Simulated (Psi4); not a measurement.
H$_{2}$P, charge +1, singlet, geometry from GFN2-xTB (a state made from the parent by changing its charge), with bond 2-1 at 2.0 times its length; PBE/def2-SVP (Psi4 1.11).

The Psi4 input:
```
memory 2 GB

molecule {
1 1
P     0.00298876   -0.00086836    0.11361593
H    -0.04741000    2.09012686   -1.80199725
H    -0.02262082   -1.03160389   -0.86004835
}

set {
  basis def2-svp
  damping_percentage 50
}

energy('pbe')
print_variables()
```

Output, abridged:

```
   => Loading Basis Set <=

    Name: DEF2-SVP
    Role: ORBITAL
    Keyword: BASIS

         ---------------------------------------------------------
                                   SCF
               by Justin Turney, Rob Parrish, Andy Simmonett
                          and Daniel G. A. Smith
                              RKS Reference
         ---------------------------------------------------------

  ==> Geometry <==

    Molecular point group: cs
    Full point group: Cs

    Geometry (in Angstrom), charge = 1, multiplicity = 1:

       Center              X                  Y                   Z               Mass
    ------------   -----------------  -----------------  -----------------  -----------------
         P           -0.088297832346    -0.032390885118     0.000000000000    30.973761998420
         H            1.827978215188     2.058604334893     0.000000000000     1.007825032230
         H            0.885703184452    -1.063126415124     0.000000000000     1.007825032230

  Running in cs symmetry.

  Rotational constants: A =      8.67593  B =      2.13406  C =      1.71277 [cm^-1]
  Rotational constants: A = 260097.82882  B =  63977.65497  C =  51347.44831 [MHz]
  Nuclear repulsion =    8.558187044915210

  Charge       = 1
  Multiplicity = 1
  Electrons    = 16
  Nalpha       = 8
  Nbeta        = 8

  ==> Algorithm <==

  SCF Algorithm Type is DF.
  DIIS enabled.
  MOM disabled.
  Fractional occupation disabled.
  Guess Type is SAD.
  Energy threshold   = 1.00e-06
  Density threshold  = 1.00e-06
  Integral threshold = 1.00e-12

  ==> Primary Basis <==

  Basis Set: DEF2-SVP
    Blend: DEF2-SVP
    Number of shells: 14
    Number of basis functions: 28
    Number of Cartesian functions: 29
    Spherical Harmonics?: true
    Max angular momentum: 2

  ==> DFT Potential <==

   => LibXC <=

    Version 7.1.2
    S. Lehtola, C. Steigemann, M. J. T. Oliveira, and M. A. L. Marques,  SoftwareX 7, 1–5 (2018) (10.1016/j.softx.2017.11.002)

   => Composite Functional: PBE <=

    PBE GGA Exchange-Correlation Functional

    J.P. Perdew et. al., Phys. Rev. Lett., 77(18), 3865-3868, 1996

    Deriv               =              1
    GGA                 =           TRUE
    Meta                =          FALSE

    Exchange Hybrid     =          FALSE
    MP2 Hybrid          =          FALSE

   => Exchange Functionals <=

    1.0000     XC_GGA_X_PBE

   => Correlation Functionals <=

    1.0000     XC_GGA_C_PBE

[...]
   @DF-RKS iter  89:  -341.73708454434535   -1.42386e-04   2.55863e-05 DIIS/DAMP=50%
   @DF-RKS iter  90:  -341.73718405636140   -9.95120e-05   2.07329e-05 DIIS/DAMP=50%
   @DF-RKS iter  91:  -341.73645749427340    7.26562e-04   2.51569e-05 DIIS/DAMP=50%
   @DF-RKS iter  92:  -341.73483892977913    1.61856e-03   5.22220e-05 DIIS/DAMP=50%
   @DF-RKS iter  93:  -341.73689001205719   -2.05108e-03   3.12030e-05 DIIS/DAMP=50%
   @DF-RKS iter  94:  -341.73634648961558    5.43522e-04   3.69591e-05 DIIS/DAMP=50%
   @DF-RKS iter  95:  -341.73662827138259   -2.81782e-04   3.31827e-05 DIIS/DAMP=50%
   @DF-RKS iter  96:  -341.73629725417464    3.31017e-04   3.86225e-05 DIIS/DAMP=50%
   @DF-RKS iter  97:  -341.73663980920617   -3.42555e-04   3.28234e-05 DIIS/DAMP=50%
   @DF-RKS iter  98:  -341.73650104314646    1.38766e-04   3.45251e-05 DIIS/DAMP=50%
   @DF-RKS iter  99:  -341.73652169657004   -2.06534e-05   3.43069e-05 DIIS/DAMP=50%
   @DF-RKS iter 100:  -341.73642666914748    9.50274e-05   3.55115e-05 DIIS/DAMP=50%

PsiException: Could not converge SCF iterations in 100 iterations.

  Failed to converge.

Traceback (most recent call last):
  File "psi4", line 375, in <module>
  File "<string>", line 24, in <module>
  File "site-packages/psi4/driver/driver.py", line 533, in energy
  File "site-packages/psi4/driver/procrouting/proc.py", line 2760, in run_scf
  File "site-packages/psi4/driver/procrouting/proc.py", line 2047, in scf_helper
  File "site-packages/psi4/driver/procrouting/scf_proc/scf_iterator.py", line 93, in scf_compute_energy
  File "site-packages/psi4/driver/procrouting/scf_proc/scf_iterator.py", line 86, in scf_compute_energy
  File "site-packages/psi4/driver/procrouting/scf_proc/scf_iterator.py", line 609, in scf_iterate

psi4.driver.p4util.exceptions.SCFConvergenceError: Could not converge SCF iterations in 100 iterations.

Printing out the relevant lines from the Psithon --> Python processed input file:
    H    -0.02262082   -1.03160389   -0.86004835
    """)
    core.IO.set_default_namespace("")
    core.set_global_option("BASIS", "def2-svp")
    core.set_global_option("DAMPING_PERCENTAGE", 50)
--> energy('pbe')
    print_variables()

!-------------------------------------------------------!
!                                                       !
!  Could not converge SCF iterations in 100 iterations. !
!                                                       !
!-------------------------------------------------------!
```

The run did not converge; its last values are not results.
